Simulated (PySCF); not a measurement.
Members of one series of related molecules.

All values: CAM-B3LYP/def2-SVPD (PySCF) at PBE0-D3(BJ)/def2-SVP geometries, gas phase, one conformer each. Core orbitals are frozen in the response; Δα² is half the sum of the squared differences of the principal polarisabilities.

Question: Rank by HOMO–LUMO gap, lowest first.
A. `ClC(Cl)(Cl)[SiH]1N[SiH2]N1`
B. `CC(C)O[SiH]1N[SiH2]N1`
C. `C#C[SiH]1N[SiH2]N1`

Answer: C (8.95 eV), A (9.35 eV), B (9.50 eV).

Question: Rank by vertical ionisation energy (ΔSCF), highest first.
A. `C#C[SiH]1N[SiH2]N1`
B. `[SiH2]1N[SiH](OC(C)C)N1`
C. `ClC(Cl)(Cl)[SiH]1N[SiH2]N1`

Answer: C (9.70 eV), A (9.38 eV), B (9.25 eV).

All values together:

| SMILES | formula | μ (D) | HOMO (eV) | LUMO (eV) | α (Å³) | Δα (Å³) | electrons | α per electron (Å³) | ΔSCF removal energy (eV) |
| --- | --- | --- | --- | --- | --- | --- | --- | --- | --- |
| ClC(Cl)(Cl)[SiH]1N[SiH2]N1 | CH5Cl3N2Si2 | 1.81 | -9.09 | 0.27 | 16.84 | 3.32 | 104 | 0.162 | 9.70 |
| C=C(C)[SiH]1N[SiH2]N1 | C3H10N2Si2 | 0.65 | -8.56 | 0.48 | 14.71 | 6.06 | 70 | 0.210 | 9.20 |
| C#C[SiH]1N[SiH2]N1 | C2H6N2Si2 | 0.47 | -8.69 | 0.26 | 12.36 | 5.41 | 60 | 0.206 | 9.38 |
| CC(C)O[SiH]1N[SiH2]N1 | C3H12N2OSi2 | 1.07 | -8.57 | 0.92 | 15.19 | 4.51 | 80 | 0.190 | 9.25 |

Conformers: `[CH2:1]=[C:2]([CH3:3])[SiH:4]1[NH:5][SiH2:6][NH:7]1` with C1–C2–Si4–N5 -131°; `[CH3:1][CH:2]([CH3:3])[O:4][SiH:5]1[NH:6][SiH2:7][NH:8]1` with C1–C2–O4–Si5 138°, C2–O4–Si5–N6 -154°.

Time and hardware: 4 timed runs behind this (TDDFT CAM-B3LYP/def2-SVPD; inputs of 12 to 20 atoms) took 2 to 17 min of wall time each, on one thread of Arm Neoverse V1 or Intel Xeon at 2.5 GHz. The hosts were shared with other jobs.
